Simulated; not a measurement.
Candidate structures and what became of them. Be3O3. Multiplicity 1 throughout.

Level of theory: PBE0-D3(BJ)/def2-TZVP, restricted.

```json
[
 {"": "A", "start": "ladder, atoms in the order Be-O-Be-O-Be-O", "first stationary point": "minimum", "final structure": "planar, 9 bonds (3 Be with 4 neighbours, 3 O with 2 neighbours)", "point group": "D3h", "ΔE (kcal/mol)": "0.0"},
 {"": "B", "start": "planar ring, atoms in the order Be-O-Be-O-Be-O", "first stationary point": "minimum", "final structure": "planar, 9 bonds (3 Be with 4 neighbours, 3 O with 2 neighbours)", "point group": "D3h", "ΔE (kcal/mol)": "0.0"},
 {"": "C", "start": "trigonal prism, atoms in the order Be-O-Be-O-Be-O", "first stationary point": "minimum", "final structure": "planar, 9 bonds (3 Be with 4 neighbours, 3 O with 2 neighbours)", "point group": "D3h", "ΔE (kcal/mol)": "0.0"},
 {"": "D", "start": "linear chain, atoms in the order Be-O-Be-O-Be-O", "first stationary point": "very flat minimum", "final structure": "network as at the start; a linear chain Be–O–Be–O–Be–O [Be][O][Be][O][Be][O]", "point group": "C∞v", "ΔE (kcal/mol)": "129.1"},
 {"": "E", "start": "chair, atoms in the order Be-O-Be-O-Be-O", "first stationary point": "minimum", "final structure": "planar, 9 bonds (3 Be with 4 neighbours, 3 O with 2 neighbours)", "point group": "D3h", "ΔE (kcal/mol)": "0.0"}
]
```

ΔE is the electronic energy of the final structure above the lowest one found. Bonds are judged by distance (1.2 times the sum of covalent radii, 1.32 for bridging hydrogen, 1.5 where pieces are held stiffly; atoms across a flat four-ring of two O, N, S or halogen bridges, and doubly bridged s-block atoms, are not joined). An optimiser finds the nearest stationary point, so a lower structure may exist.
The multiplicity was held at 1; other spin states were not compared, and one may lie lower.
